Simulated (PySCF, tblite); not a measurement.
Isomers of C4H7F4NSi, one GFN2-xTB conformer each. Single-point energies are computed at PBE0/pcSseg-1 (PySCF, gas phase, no added dispersion term), electronic only.

```json
{"SMILES": "FC[Si@@H]1C[C@H](C(F)(F)F)N1", "GFN2-xTB relative energy (kcal/mol)": "37.5"}
{"SMILES": "C=C(CC(F)(F)F)[Si@@H](N)F", "GFN2-xTB relative energy (kcal/mol)": "0.0"}
```

Conformers: `[F:1][CH2:2][Si@@H:3]1[CH2:4][C@H:5]([C:6]([F:7])([F:8])[F:9])[NH:10]1` with F1–C2–Si3–C4 -105°; `[CH2:1]=[C:2]([CH2:3][C:4]([F:5])([F:6])[F:7])[Si@@H:8]([NH2:9])[F:10]` with C1–C2–C3–C4 108°, C1–C2–Si8–N9 -79°, C2–Si8–N9–H 161° and -57°.

Task: What does PBE0/pcSseg-1 give for the same structures?

Result: 
```json
{"SMILES": "C=C(CC(F)(F)F)[Si@@H](N)F", "PBE0/pcSseg-1 E (Eh)": "-899.53694", "PBE0/pcSseg-1 (kcal/mol)": "0.0", "GFN2-xTB (kcal/mol)": "0.0", "point group": "C1"}
{"SMILES": "FC[Si@@H]1C[C@H](C(F)(F)F)N1", "PBE0/pcSseg-1 E (Eh)": "-899.45926", "PBE0/pcSseg-1 (kcal/mol)": "48.7", "GFN2-xTB (kcal/mol)": "37.5", "point group": "C1"}
```

Both levels put the same isomer lowest. As drawn, the lower has an Si–F bond and a C=C bond outside aromatic rings, which the higher lacks; the higher has a four-membered ring, which the lower lacks.

Task: Which frontier levels, dipoles and rotational constants go with these structures?

Result: 
```
                      SMILES  HOMO (eV, PBE0/pcSseg-1)  LUMO (eV)  dipole (D)       A, B, C (MHz)
   C=C(CC(F)(F)F)[Si@@H](N)F                     -7.71      -0.78        0.54  2020, 697.3, 621.7
FC[Si@@H]1C[C@H](C(F)(F)F)N1                     -7.33      -0.08        1.69  2354, 590.1, 569.5
```

Task: What happens when harmonic zero-point energies from GFN2-xTB frequencies are added?

Result: 
| SMILES | ZPE (kcal/mol) | electronic (kcal/mol) | with ZPE (kcal/mol) |
| --- | --- | --- | --- |
| C=C(CC(F)(F)F)[Si@@H](N)F | 68.9 | 0.0 | 0.0 |
| FC[Si@@H]1C[C@H](C(F)(F)F)N1 | 69.6 | 48.7 | 49.5 |

The zero-point energies span 0.7 kcal/mol. The order is unchanged.

Wall-clock times with 17 atoms in the input: PBE0/pcSseg-1 NMR shielding in PySCF (2 runs), 48 s to 1.7 min each. They ran on one thread of Arm Neoverse V2 or Intel Xeon at 2.5 GHz. Each time covers all that its run computed. The hosts were shared with other jobs, which can slow a run.
